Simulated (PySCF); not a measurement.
C₄H₁₀Ga, charge +1, singlet, at a GFN2-xTB geometry (such geometries of metal compounds can be far from the true shape); HF/3-21G in PySCF.

This input is right and runs as meant.

PySCF was given this input:
```python
from pyscf import gto, scf

mol = gto.M(
    atom='''
Ga   -0.061658    0.011760    0.136912
C     1.669096   -0.907510    0.976690
C     1.780746   -2.366401    0.565612
H     1.560439   -0.792323    2.061290
H     2.519395   -0.313570    0.622404
H     1.871940   -2.479102   -0.516185
H     0.929891   -2.953796    0.914620
H     2.679642   -2.788140    1.016819
C    -1.793986    0.945192   -0.683412
C    -1.455378    2.290662   -1.304090
H    -2.495245    1.042340    0.153361
H    -2.190648    0.238964   -1.421731
H    -0.744547    2.192486   -2.126532
H    -1.053814    2.988830   -0.567766
H    -2.368528    2.728093   -1.709349
''',
    basis='3-21g',
    charge=1,
    spin=0,
    verbose=4,
)

mf = scf.RHF(mol)
mf.kernel()
mf.analyze()
```

It converges to -2070.03114 Eh.

Edit:
```diff
     atom='''
-Ga   -0.061658    0.011760    0.136912
-C     1.669096   -0.907510    0.976690
-C     1.780746   -2.366401    0.565612
-H     1.560439   -0.792323    2.061290
-H     2.519395   -0.313570    0.622404
-H     1.871940   -2.479102   -0.516185
-H     0.929891   -2.953796    0.914620
-H     2.679642   -2.788140    1.016819
-C    -1.793986    0.945192   -0.683412
-C    -1.455378    2.290662   -1.304090
-H    -2.495245    1.042340    0.153361
-H    -2.190648    0.238964   -1.421731
-H    -0.744547    2.192486   -2.126532
-H    -1.053814    2.988830   -0.567766
-H    -2.368528    2.728093   -1.709349
+Ga   -0.06165786    0.01176005    0.13691187
+C     1.66909608   -0.90750982    0.97669008
+C     1.78074598   -2.36640149    0.56561244
+H     1.56043898   -0.79232305    2.06129048
+H     2.51939496   -0.31357011    0.62240419
+H     1.87194044   -2.47910199   -0.51618546
+H     0.92989129   -2.95379643    0.91461952
+H     2.67964241   -2.78814035    1.01681932
+C    -1.79398570    0.94519176   -0.68341230
+C    -1.45537834    2.29066249   -1.30409025
+H    -2.49524523    1.04233967    0.15336149
+H    -2.19064808    0.23896438   -1.42173093
+H    -0.74454729    2.19248551   -2.12653161
+Hh    -1.05381448    2.98882992   -0.56776613
+H    -2.36852758    2.72809334   -1.70934893
 ''',
```

Question: Predict the outcome of the edited job.

Answer: The element symbol of atom 14 was typed as Hh. The program stops before any SCF cycle: `RuntimeError: Unsupported atom symbol HH`.

Edit:
```diff
     spin=0,
+    max_memory=4,
 )
```

Question: Predict the outcome of the edited job.

Answer: max_memory was typed in GB, but PySCF reads MB. The program accepts it and gives the same energy as the correct input, -2070.03114 Eh, so here the slip costs only time (roughly 8 s against 2 s on shared cores).

Edit:
```diff
     spin=0,
+    unit='Bohr',
 )
```

Question: What does the program do after this edit?

Answer: unit='Bohr' was typed over coordinates in ångström. The run ends without an error, but with the wrong result: -2059.80246 Eh against -2070.03114 Eh for the correct input (10.23 Eh). Signs: nuclear repulsion 591.95 Eh in place of 313.25 Eh.

Edit:
```diff
 mf = scf.RHF(mol)
+mf.max_cycles = 200
+mf.conv_tol = 1e-2
 mf.kernel()
```

Question: What does the program do after this edit?

Answer: mf.max_cycles is no attribute (max_cycle is), and conv_tol is loose. The misspelt attribute has no effect. The run ends without an error, but the loose threshold stops the SCF after 3 cycles in place of 9, at a slightly higher energy: -2070.03103 Eh against -2070.03114 Eh for the correct input (0.074 kcal/mol).
